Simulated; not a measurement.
`NBC(N)[SiH3]` + `N=CO` → `N=COBN` + `NC[SiH3]`  (ligand exchange at a B–C bond)

Program: an electronic-structure code. Geometries: PBE0-D4/def2-TZVP. ΔE: electronic, gas phase. CCSD(T)/CBS is the MP2 limit (def2-TZVPP, def2-QZVPP) plus CCSD(T) − MP2 in def2-TZVPP, frozen cores. This one scheme is used for every species. Functionals use def2-TZVPP. B3LYP here is the variant with VWN-RPA as its local correlation; programs differ in this. One conformer a species, not always the lowest.

```json
{"level": "PBE-D4", "ΔE (kJ/mol)": "-87.0", "difference from CCSD(T)/CBS": "9.2"}
{"level": "r2SCAN-D4", "ΔE (kJ/mol)": "-93.4", "difference from CCSD(T)/CBS": "2.8"}
{"level": "PBE0-D4", "ΔE (kJ/mol)": "-90.4", "difference from CCSD(T)/CBS": "5.8"}
{"level": "B3LYP-D4", "ΔE (kJ/mol)": "-99.2", "difference from CCSD(T)/CBS": "-3.0"}
{"level": "ωB97X-V", "ΔE (kJ/mol)": "-95.4", "difference from CCSD(T)/CBS": "0.8"}
{"level": "ωB97M-V", "ΔE (kJ/mol)": "-94.3", "difference from CCSD(T)/CBS": "1.9"}
{"level": "B2PLYP", "ΔE (kJ/mol)": "-101.2", "difference from CCSD(T)/CBS": "-5.0"}
{"level": "PBE", "ΔE (kJ/mol)": "-89.4", "difference from CCSD(T)/CBS": "6.8"}
{"level": "r2SCAN", "ΔE (kJ/mol)": "-94.3", "difference from CCSD(T)/CBS": "1.9"}
{"level": "PBE0", "ΔE (kJ/mol)": "-92.7", "difference from CCSD(T)/CBS": "3.5"}
{"level": "B3LYP", "ΔE (kJ/mol)": "-103.0", "difference from CCSD(T)/CBS": "-6.8"}
{"level": "HF/def2-TZVPP", "ΔE (kJ/mol)": "-113.7", "difference from CCSD(T)/CBS": "-17.5"}
{"level": "MP2/def2-TZVPP", "ΔE (kJ/mol)": "-94.7", "difference from CCSD(T)/CBS": "1.5"}
{"level": "SCS-MP2/def2-TZVPP", "ΔE (kJ/mol)": "-98.2", "difference from CCSD(T)/CBS": "-2.0"}
{"level": "CCSD/def2-TZVPP", "ΔE (kJ/mol)": "-98.3", "difference from CCSD(T)/CBS": "-2.1"}
{"level": "CCSD(T)/def2-TZVPP", "ΔE (kJ/mol)": "-96.4", "difference from CCSD(T)/CBS": "-0.2"}
{"level": "HF/def2-QZVPP", "ΔE (kJ/mol)": "-114.5", "difference from CCSD(T)/CBS": "-18.3"}
{"level": "MP2/def2-QZVPP", "ΔE (kJ/mol)": "-94.9", "difference from CCSD(T)/CBS": "1.3"}
{"level": "SCS-MP2/def2-QZVPP", "ΔE (kJ/mol)": "-98.4", "difference from CCSD(T)/CBS": "-2.2"}
{"level": "HF/CBS(def2)", "ΔE (kJ/mol)": "-114.6", "difference from CCSD(T)/CBS": "-18.4"}
{"level": "MP2/CBS(def2)", "ΔE (kJ/mol)": "-94.5", "difference from CCSD(T)/CBS": "1.7"}
{"level": "CCSD/CBS(def2)", "ΔE (kJ/mol)": "-98.1", "difference from CCSD(T)/CBS": "-1.9"}
{"level": "CCSD(T)/CBS", "ΔE (kJ/mol)": "-96.2", "difference from CCSD(T)/CBS": "0"}
```

Largest T1 diagnostic among the species: 0.014.

The D4 term adds +3.8 kJ/mol with B3LYP and +2.3 kJ/mol with PBE0; it sums over pairs of atoms, weighted by their polarisabilities, and B3LYP, whose exchange is more repulsive, gets the larger term. From PBE to PBE0 (25 % exact exchange), in def2-TZVPP and without D4, ΔE moves by −3.3 kJ/mol.

CCSD(T)/CBS has its own doubt, a few kJ/mol and more with outer-core shells, so smaller differences from it don't rank the levels.

Wall-clock times of runs on species here (6 to 14 atoms): PBE0-D4/def2-TZVPP single point (4 runs), 0.85 to 4 s each on 2 to 4 threads; B3LYP-D4/def2-TZVPP single point (4 runs), 1.1 to 7 s each on 2 to 4 threads; B97M-V/def2-TZVPP single point (3 runs), 3.3 to 13 s each on 2 threads; PBE0-D4/def2-TZVP relaxation (4 runs), 8 to 60 s each on 2 to 4 threads; PBE0-D4/def2-TZVP vibrational analysis (3 runs), 23 s to 3 min each on 2 threads; CCSD(T)/def2-QZVPP single point, 9.2 min on 2 threads. They ran on Arm Neoverse V1 or Arm Neoverse V2. The hosts were shared, and the program was a development build.
